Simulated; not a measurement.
**Match the barriers**

Saddle point of CH₈N₂Si, closed shell (CH₈N₂Si ([CH3][NH][SiH2][NH2]) → CH₅NSi ([CH3][N][SiH2]) + NH₃ (still joined by a long Si–N bond); bonds formed: N2–H5; bonds broken: N3–H5; bonds weakened to dative contacts: Si1–N2), PBE0-D4/def2-TZVP structure:

Si1  (0.091, 0.751, 0.800)
N2  (1.582, -0.360, 0.935)
N3  (-0.337, -0.202, -0.469)
C4  (-1.399, -0.293, -1.420)
H5  (0.976, -0.779, 0.027)
H6  (0.636, 2.140, 0.658)
H7  (-0.582, 0.705, 2.137)
H8  (1.650, -0.982, 1.732)
H9  (2.492, 0.024, 0.711)
H10  (-1.409, 0.536, -2.143)
H11  (-1.302, -1.213, -2.007)
H12  (-2.398, -0.325, -0.960)
(Å)

Program: an electronic-structure code. Basis: def2-TZVPP, with def2-QZVPP for the basis limit. Cores are frozen in the correlated methods. Extrapolation: Hartree–Fock as exp(−7.88 √X), correlation as X^−2.97. Four methods, as single points on the PBE0-D4 structures, gave these electronic barriers from the start structure: 192.5, 210.4, 224.3, 278.3 kJ/mol.

The methods were, in alphabetical order, CCSD(T), HF, PBE-D4, r2SCAN-D4. Which gave which? (Judge from chemistry; the calculation decides.)

The calculation gives: PBE-D4 192.5; r2SCAN-D4 210.4; CCSD(T) 224.3; HF 278.3 kJ/mol. For comparison, CCSD(T) at an estimated basis limit (MP2 extrapolated from triple and quadruple zeta, plus CCSD(T) − MP2 in triple zeta) gives 224.8 kJ/mol.

The T1 diagnostic stays at or below 0.015.

Labels in which every atom is bracketed show which atoms are joined, not bond orders.

For scale, one of the runs: CCSD(T)/def2-TZVPP, 247 basis functions, launched by `dft run in.yaml --threads 4 --pin off --events-out ev --progress --plain --max-ram 9574MiB`. Hardware: 4 CPU threads of an Arm Neoverse V2, shared host. Wall time 110 s; peak host memory 5.1 GiB.
